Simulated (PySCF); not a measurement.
Numbering as in the mapped SMILES `[CH:1]#[C:2][c:3]1[p:4][cH:5][c:6]([CH:7]2[CH2:8][CH2:9]2)[s:10]1`. Each H is labelled by its parent atom. Ha(C8), Ha(C9) are cis to C6 on the ring; Hb(C8), Hb(C9) are trans to C6 on the ring.

Geometry: PBE0-D3(BJ)/def2-SVP; GIAO absolute shieldings from PySCF, gas phase, non-relativistic, averaged over equivalent atoms.

At B97-2/pcSseg-1 (219 basis functions, 34 s wall time on 1 thread of an Arm Neoverse V2, shared host):
```json
{"atoms": "C6", "σ (ppm)": "16.9"}
{"atoms": "C3", "σ (ppm)": "26.8"}
{"atoms": "C5", "σ (ppm)": "48.2"}
{"atoms": "C1", "σ (ppm)": "86.1"}
{"atoms": "C2", "σ (ppm)": "105.2"}
{"atoms": "C8/C9", "σ (ppm)": "166.9"}
{"atoms": "C7", "σ (ppm)": "169.9"}
{"atoms": "P4", "σ (ppm)": "41.1"}
{"atoms": "S10", "σ (ppm)": "136.1"}
{"atoms": "H(C5)", "σ (ppm)": "24.40"}
{"atoms": "H(C1)", "σ (ppm)": "27.14"}
{"atoms": "H(C7)", "σ (ppm)": "29.46"}
{"atoms": "Hb(C8)/Hb(C9)", "σ (ppm)": "30.17"}
{"atoms": "Ha(C8)/Ha(C9)", "σ (ppm)": "30.48"}
```

What do these become at PBE0/pcSseg-1?

## Answers


```csv
atoms,σ at PBE0/pcSseg-1,change
C6,13.8,-3.1
C3,24.0,-2.8
C5,46.0,-2.2
C1,83.5,-2.6
C2,103.9,-1.3
C8/C9,167.5,+0.6
C7,170.6,+0.7
P4,31.4,-9.7
S10,127.9,-8.2
H(C5),24.25,-0.15
H(C1),27.02,-0.12
H(C7),29.33,-0.13
Hb(C8)/Hb(C9),30.05,-0.12
Ha(C8)/Ha(C9),30.37,-0.11
```

The largest change is at P4 (phosphorus bonded to 2 C, in a 5-membered ring). Cost: 219 basis functions, 38 s wall time on 1 thread of an Arm Neoverse V2, shared host. The order of the carbon signals is the same at both levels.
